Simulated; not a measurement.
W(NCH)(CO)5 (C6HNO5W). The state is a singlet with charge 0. Geometry r2SCAN-D4/def2-SVP.

```xyz
14

W    -0.1856   -0.0949   -0.2417
N     1.0688    0.5477    1.3914
C     1.7445    0.8937    2.2705
H     2.3723    1.2148    3.0869
C    -1.3592   -0.6970   -1.7684
O    -2.0317   -1.0422   -2.6431
C    -0.0222    1.7710   -1.1186
O     0.0550    2.8025   -1.6249
C    -0.3632   -1.9680    0.6170
O    -0.4759   -3.0179    1.0769
C    -1.8659    0.5357    0.7861
O    -2.8149    0.8799    1.3404
C     1.4817   -0.7319   -1.2866
O     2.3963   -1.0934   -1.8859
```

In the def2 sets W takes a core potential; there is no spin–orbit coupling.

Problem. Estimate the orbital energies around the gap (eV) with PBE-D4/def2-TZVP, r2SCAN-D4/def2-TZVP, r2SCANh-D4/def2-TZVP, PBE0-D4/def2-SVP, PBE0-D4/def2-TZVP.

Solution. 
```
orbital  PBE-D4/def2-TZVP  r2SCAN-D4/def2-TZVP  r2SCANh-D4/def2-TZVP  PBE0-D4/def2-SVP  PBE0-D4/def2-TZVP
HOMO−13            -11.22               -11.63                -12.28            -12.95             -12.97
HOMO−12            -11.22               -11.63                -12.28            -12.95             -12.97
HOMO−11            -11.09               -11.50                -12.14            -12.82             -12.83
HOMO−10            -10.96               -11.36                -12.00            -12.68             -12.69
 HOMO−9            -10.71               -11.09                -11.72            -12.38             -12.40
 HOMO−8            -10.71               -11.09                -11.72            -12.38             -12.40
 HOMO−7            -10.38               -10.79                -11.39            -11.96             -12.01
 HOMO−6            -10.38               -10.79                -11.39            -11.96             -12.01
 HOMO−5            -10.13               -10.59                -11.21            -11.76             -11.84
 HOMO−4             -9.62               -10.08                -10.69            -11.21             -11.30
 HOMO−3             -9.62               -10.08                -10.69            -11.21             -11.30
 HOMO−2             -5.94                -6.09                 -6.39             -6.69              -6.71
 HOMO−1             -5.62                -5.75                 -6.04             -6.34              -6.37
   HOMO             -5.62                -5.75                 -6.04             -6.34              -6.37
   LUMO             -2.70                -2.60                 -2.29             -1.78              -1.86
 LUMO+1             -2.39                -2.26                 -1.93             -1.38              -1.50
 LUMO+2             -2.39                -2.26                 -1.93             -1.38              -1.50
 LUMO+3             -2.05                -1.87                 -1.51             -0.89              -1.06
 LUMO+4             -2.05                -1.87                 -1.51             -0.89              -1.06
 LUMO+5             -1.91                -1.74                 -1.37             -0.82              -0.90
```

Wall times with 14 atoms in the input: PBE0-D4/def2-SVP single point, 2.4 s; PBE-D4/def2-TZVP single point, 2.9 s; r2SCAN-D4/def2-TZVP single point, 4.7 s; PBE0-D4/def2-TZVP single point, 6 s; r2SCANh-D4/def2-TZVP single point, 11 s. They ran on 6 threads of Intel Xeon 6975P-C. Launch command: `dft run in.yaml --threads 6 --pin off --events-out ev --progress --plain --max-ram 7833MiB`. Each time covers all that its run computed. The hosts were shared, so the times are rough. The program was a development build.
